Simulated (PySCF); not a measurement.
# Gas-phase XPS of Cu(NH3)(SeMe), computed

Cu(NH3)(SeMe), CH₆CuNSe (singlet state).
Structure used (PBE0-D3(BJ)/def2-SVP), in Å, numbered top down from 1:
```
atom  x, y, z in Å
Cu1    0.3177   -0.8150    0.3618
N2     0.3564   -0.8925    2.3297
H3    -0.5750   -0.8087    2.7400
H4     0.9270   -0.1503    2.7378
H5     0.7448   -1.7765    2.6630
Se6    0.2889   -0.7944   -1.8837
C7    -0.3870    1.0290   -2.1770
H8    -1.3939    1.1578   -1.7573
H9    -0.4404    1.1906   -3.2629
H10    0.2861    1.7832   -1.7470
```

Level of theory: delta-SCF UKS SCAN, pcX-2 on the ionised atom (unc-x2c-TZVPall on a metal), pcseg-1 elsewhere, spin-free X2C in PySCF. Each binding energy is the total energy of the core-ionised species, with the hole localised on one atom, minus that of the ground state; both are solved self-consistently, so orbital relaxation is included.

Task: What binding energy does each computed site have?

Result: 
```json
{"atom(s)": "Cu1", "environment": "copper bonded to N and Se", "level": "Cu 2p3/2", "binding energy (eV)": "937.53", "2p1/2 (eV)": "958.19", "count": "1"}
{"atom(s)": "N2", "environment": "nitrogen bonded to Cu and 3 H", "level": "N 1s", "binding energy (eV)": "407.69", "2p1/2 (eV)": "–", "count": "1"}
{"atom(s)": "C7", "environment": "carbon bonded to Se and 3 H", "level": "C 1s", "binding energy (eV)": "289.75", "2p1/2 (eV)": "–", "count": "1"}
```

Task: Give the binding energy of N 1s of N2 (atom 2) in hartree and in kJ/mol.

Result: 407.69 eV = 14.9823 Eh = 39336 kJ/mol.

Spin–orbit and ligand-field terms were added within each 2p shell after the spin-free SCF. 2p1/2 minus 2p3/2 (ligand field included): Cu 20.66 eV. Satellites of the metal's 2p lines aren't described. No level of selenium is listed. Geometry: PBE0-D3(BJ)/def2-SVP; no solvent, vibrations or thermal averaging. Metal 2p energies of this one-determinant scheme are less reliable than its 1s energies.

Run time: the PySCF run behind this (10 atoms in its input) took 59 s of wall time on one thread of Intel Xeon at 2.5 GHz, with a peak memory of 0.53 GiB. The host was shared, so the time is rough.
